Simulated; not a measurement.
Input file for `C=COC[SiH3]`:

```yaml
crystal:
  periodic: [false, false, false]
  atoms:
    - {symbol: C, position_ang: [-1.840162, 1.478095, 0.044917]}
    - {symbol: C, position_ang: [-1.740342, 0.188344, 0.348405]}
    - {symbol: O, position_ang: [-0.643983, -0.593086, 0.296039]}
    - {symbol: C, position_ang: [0.557737, 0.021603, -0.133209]}
    - {symbol: Si, position_ang: [1.931990, -1.273006, -0.114738]}
    - {symbol: H, position_ang: [-2.802510, 1.960415, 0.142619]}
    - {symbol: H, position_ang: [-1.007803, 2.077529, -0.296710]}
    - {symbol: H, position_ang: [-2.592831, -0.389611, 0.689148]}
    - {symbol: H, position_ang: [0.435724, 0.435317, -1.143605]}
    - {symbol: H, position_ang: [0.814676, 0.860870, 0.527547]}
    - {symbol: H, position_ang: [3.184483, -0.611118, -0.567895]}
    - {symbol: H, position_ang: [1.601237, -2.388220, -1.037192]}
    - {symbol: H, position_ang: [2.122284, -1.801833, 1.259373]}
basis:
  gaussian: {orbitals: def2-TZVPP}
correlation: {method: ccsd_t}
output: {orbitals: {seedname: orbitals}}
```

```sh
$ dft run in.yaml --threads 4 --pin off --events-out ev --progress --plain --max-ram 10444MiB
```

Log, shortened:

```
Functional definition: HF
1629 factors; integrals over basis functions are off by at most 9.0e-4 eV
mean field evaluation 1: about -13114.9708 eV, gradient 3.3e1 eV
mean field evaluation 2: about -13115.2988 eV, gradient 3.3e1 eV
mean field evaluation 4: about -13118.5423 eV, gradient 4.3e0 eV
mean field evaluation 8: about -13118.5971 eV, gradient 3.3e-1 eV
mean field -13118.59752164 eV, -482.0995668155 hartree, gradient 2.7e-6 eV, S^2 0.000000; 0 other end points of the search recorded, 0 dependent functions left out
9 core orbitals not correlated: weight in the atoms' cores, before any rotation towards them, 1.000 or more for the frozen orbitals, at most 0.000 for the correlated occupied ones
reference -13118.59752164 eV, -482.0995668155 hartree; 15, 15 occupied and 254, 254 virtual orbitals, 1629 factors
second order -23.42911008 eV of doubles, -0.00000000 eV of singles
cycle   1  -24.02277124 eV  change   -5.9e-1 eV  update   1.1e-1
cycle   2  -24.66126268 eV  change   -6.4e-1 eV  update   3.5e-2
cycle   3  -24.81159647 eV  change   -1.5e-1 eV  update   1.8e-2
cycle   4  -24.80192836 eV  change    9.7e-3 eV  update   4.6e-3
cycle   5  -24.80048219 eV  change    1.4e-3 eV  update   2.0e-3
cycle   6  -24.80116729 eV  change   -6.9e-4 eV  update   5.0e-4
cycle   7  -24.80084184 eV  change    3.3e-4 eV  update   1.9e-4
cycle   8  -24.80080913 eV  change    3.3e-5 eV  update   6.5e-5
cycle   9  -24.80082135 eV  change   -1.2e-5 eV  update   2.9e-5
perturbative correction -1.01384703 eV, -0.0372581910 hartree
Total energy: -13144.41219002 eV, -483.0482383807 hartree
```

Hardware: 4 threads of an Arm Neoverse V2 on a shared host. Wall time 3.5 min, peak host memory 7.9 GiB.

The correlation energy is -25.815 eV, 3.9 % of it from (T); the T1 diagnostic reads 0.0126.
